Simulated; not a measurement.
Relaxation of [C2H7O]+ (intended: SMILES CC[OH2+]; reference geometry (rough xTB geometry)). Method: PBE0-D3(BJ)/def2-TZVP, restricted as run.

Input:
```yaml
crystal:
  periodic: [false, false, false]
  atoms:
    - { symbol: C, position_ang: [0.9817, 0.3872, 0.009] }
    - { symbol: C, position_ang: [-0.0999, -0.6547, -0.1093] }
    - { symbol: O, position_ang: [-1.4512, -0.063, 0.0717] }
    - { symbol: H, position_ang: [1.9468, -0.095, -0.1172] }
    - { symbol: H, position_ang: [0.8949, 1.1477, -0.7634] }
    - { symbol: H, position_ang: [0.9806, 0.8632, 0.9877] }
    - { symbol: H, position_ang: [-0.0144, -1.4277, 0.6564] }
    - { symbol: H, position_ang: [-0.117, -1.1246, -1.0935] }
    - { symbol: H, position_ang: [-1.6021, 0.6315, -0.6088] }
    - { symbol: H, position_ang: [-1.5195, 0.3354, 0.9674] }
basis:
  gaussian: { orbitals: def2-TZVP }
hamiltonian:
  xc: pbe0
  dispersion: d3bj
total_charge: 1
magnetization:
  spin_polarized: false
relax:
  f_tol: 0.004
  max_steps: 150
  escape_saddle: false
```

Output:

```
[...]
integrals: 0.04 GiB planned
819 factors; their error is unknown
mean field: 0.44 GiB planned
mean field evaluation 1: about -4211.2721 eV, gradient 8.1e1 eV
mean field evaluation 2: about -4207.5101 eV, gradient 9.1e1 eV
mean field evaluation 4: about -4223.8897 eV, gradient 4.8e0 eV
mean field evaluation 8: about -4223.9350 eV, gradient 4.4e-2 eV
mean field evaluation 16: about -4223.9217 eV, gradient 9.5e-6 eV
mean field -4223.92168104 eV, -155.2262587013 hartree, gradient 9.5e-6 eV, S^2 0.000000; 0 other end points of the search recorded, 0 dependent functions left out
the calculation of the forces begins
reference -4223.92170565 eV, -155.2262596057 hartree; 13, 13 occupied and 122, 122 virtual orbitals, 819 factors
relax step   1: F+E_penalty+E_count = -4224.03463874 eV  Δ(F+E_penalty+E_count) = +0.000e0 eV  max|allowed force component| = 1.417e0 eV/Å  Δτ_max = 0.0000 Å  (26 SCF iters, accepted)
these checks for a lower state are left out or cut short: starts, cluster_reference, orbital_swaps, neighbouring_geometries, increment
integrals: 0.04 GiB planned
819 factors; their error is unknown
mean field: 0.44 GiB planned
mean field -4223.95955689 eV, -155.2276506131 hartree, gradient 9.9e-6 eV, S^2 0.000000; 0 other end points of the search recorded, 0 dependent functions left out
the calculation of the forces begins
reference -4223.95958151 eV, -155.2276515180 hartree; 13, 13 occupied and 122, 122 virtual orbitals, 819 factors
relax step   2: F+E_penalty+E_count = -4224.07225087 eV  Δ(F+E_penalty+E_count) = -3.761e-2 eV  max|allowed force component| = 7.659e-1 eV/Å  Δτ_max = 0.0226 Å  (30 SCF iters, accepted)
these checks for a lower state are left out or cut short: starts, cluster_reference, orbital_swaps, neighbouring_geometries, increment
integrals: 0.04 GiB planned
819 factors; their error is unknown
mean field: 0.44 GiB planned
mean field -4223.97562148 eV, -155.2282409759 hartree, gradient 1.0e-5 eV, S^2 0.000000; 0 other end points of the search recorded, 0 dependent functions left out
the calculation of the forces begins
reference -4223.97564617 eV, -155.2282418832 hartree; 13, 13 occupied and 122, 122 virtual orbitals, 819 factors
relax step   3: F+E_penalty+E_count = -4224.08751586 eV  Δ(F+E_penalty+E_count) = -1.526e-2 eV  max|allowed force component| = 1.613e-1 eV/Å  Δτ_max = 0.0624 Å  (30 SCF iters, accepted)
these checks for a lower state are left out or cut short: starts, cluster_reference, orbital_swaps, neighbouring_geometries, increment
integrals: 0.04 GiB planned
819 factors; their error is unknown
mean field: 0.44 GiB planned
mean field evaluation 32: about -4223.9887 eV, gradient 7.9e-1 eV
mean field -4223.97757436 eV, -155.2283127429 hartree, gradient 1.0e-5 eV, S^2 0.000000; 0 other end points of the search recorded, 0 dependent functions left out
the calculation of the forces begins
reference -4223.97759901 eV, -155.2283136488 hartree; 13, 13 occupied and 122, 122 virtual orbitals, 819 factors
relax step   4: F+E_penalty+E_count = -4224.08969628 eV  Δ(F+E_penalty+E_count) = -2.180e-3 eV  max|allowed force component| = 5.640e-2 eV/Å  Δτ_max = 0.0132 Å  (31 SCF iters, accepted)
these checks for a lower state are left out or cut short: starts, cluster_reference, orbital_swaps, neighbouring_geometries, increment
integrals: 0.04 GiB planned
819 factors; their error is unknown
mean field: 0.44 GiB planned
mean field -4223.97778839 eV, -155.2283206084 hartree, gradient 1.0e-5 eV, S^2 0.000000; 0 other end points of the search recorded, 0 dependent functions left out
the calculation of the forces begins
reference -4223.97781304 eV, -155.2283215142 hartree; 13, 13 occupied and 122, 122 virtual orbitals, 819 factors
relax step   5: F+E_penalty+E_count = -4224.08986845 eV  Δ(F+E_penalty+E_count) = -1.722e-4 eV  max|allowed force component| = 6.331e-3 eV/Å  Δτ_max = 0.0056 Å  (30 SCF iters, accepted)
these checks for a lower state are left out or cut short: starts, cluster_reference, orbital_swaps, neighbouring_geometries, increment
integrals: 0.04 GiB planned
819 factors; their error is unknown
mean field: 0.44 GiB planned
mean field -4223.97779274 eV, -155.2283207682 hartree, gradient 1.0e-5 eV, S^2 0.000000; 0 other end points of the search recorded, 0 dependent functions left out
the calculation of the forces begins
reference -4223.97781739 eV, -155.2283216740 hartree; 13, 13 occupied and 122, 122 virtual orbitals, 819 factors
relax step   6: F+E_penalty+E_count = -4224.08987380 eV  Δ(F+E_penalty+E_count) = -5.350e-6 eV  max|allowed force component| = 1.253e-3 eV/Å  Δτ_max = 0.0025 Å  (31 SCF iters, accepted)
integrals: 0.04 GiB planned
819 factors; their error is unknown
mean field: 0.44 GiB planned
mean field evaluation 64: about -4223.9895 eV, gradient 4.8e-1 eV
mean field -4223.97779274 eV, -155.2283207682 hartree, gradient 1.0e-5 eV, S^2 0.000000; 1 other end points of the search recorded, 0 dependent functions left out
the calculation of the forces begins
reference -4223.97781739 eV, -155.2283216740 hartree; 13, 13 occupied and 122, 122 virtual orbitals, 819 factors
Total energy: -4224.08989845 eV, -155.2324405770 hartree
Atom 0 at     1.006428     0.392454     0.009957 Å, force     0.001253    -0.000383    -0.000204 eV/Å
Atom 1 at    -0.049792    -0.652411    -0.109693 Å, force    -0.000006    -0.000488    -0.000200 eV/Å
Atom 2 at    -1.450923    -0.053902     0.073376 Å, force     0.000186    -0.000965    -0.000105 eV/Å
Atom 3 at     1.969869    -0.106587    -0.130875 Å, force     0.000217     0.000379     0.000035 eV/Å
Atom 4 at     0.924499     1.159085    -0.762995 Å, force    -0.000187     0.000327    -0.000063 eV/Å
Atom 5 at     1.024905     0.856036     0.998198 Å, force    -0.000229     0.000130     0.000338 eV/Å
Atom 6 at    -0.030151    -1.418191     0.663227 Å, force    -0.000497     0.000148    -0.000137 eV/Å
Atom 7 at    -0.130308    -1.116019    -1.090913 Å, force    -0.000443     0.000159     0.000277 eV/Å
Atom 8 at    -1.676136     0.605954    -0.606164 Å, force    -0.000320     0.000334    -0.001093 eV/Å
Atom 9 at    -1.588490     0.333582     0.955882 Å, force     0.000026     0.000359     0.001151 eV/Å
Dipole moment:    -0.459794     0.211414     0.063399 e Å
```

Vibrations at the relaxed geometry, end of the output:

```
Atom 2 at    -1.450923    -0.053902     0.073376 Å, force     0.000208    -0.000947    -0.000100 eV/Å
Atom 3 at     1.969869    -0.106587    -0.130875 Å, force     0.000216     0.000379     0.000035 eV/Å
Atom 4 at     0.924499     1.159085    -0.762995 Å, force    -0.000199     0.000310    -0.000074 eV/Å
Atom 5 at     1.024905     0.856036     0.998198 Å, force    -0.000237     0.000112     0.000345 eV/Å
Atom 6 at    -0.030151    -1.418191     0.663227 Å, force    -0.000499     0.000155    -0.000134 eV/Å
Atom 7 at    -0.130308    -1.116019    -1.090913 Å, force    -0.000445     0.000166     0.000277 eV/Å
Atom 8 at    -1.676136     0.605954    -0.606164 Å, force    -0.000324     0.000337    -0.001098 eV/Å
Atom 9 at    -1.588490     0.333582     0.955883 Å, force     0.000023     0.000357     0.001153 eV/Å
Dipole moment:    -0.459794     0.211414     0.063399 e Å
Vibrations: 181.87 266.28 374.47 700.28 743.61 795.43 931.97 966.10 1130.31 1225.91 1332.60 1382.43 1412.97 1471.35 1485.06 1495.34 1673.95 3058.44 3127.69 3138.09 3148.15 3203.35 3678.76 3759.38 cm⁻¹, zero-point energy 2.522074 eV
```

Outcome: the intended bonds are there; minimum. Another start of this set ends 0.88 kJ/mol lower at this level (same bonds; that end against this one: another conformation, C–C–O–H torsions 50/177° against 62/63°; C1). Bonds are judged by distance (1.2 times the sum of covalent radii, 1.32 for bridging hydrogen, 1.5 where pieces are held stiffly; atoms across a flat four-ring of two O, N, S or halogen bridges, and doubly bridged s-block atoms, are not joined).
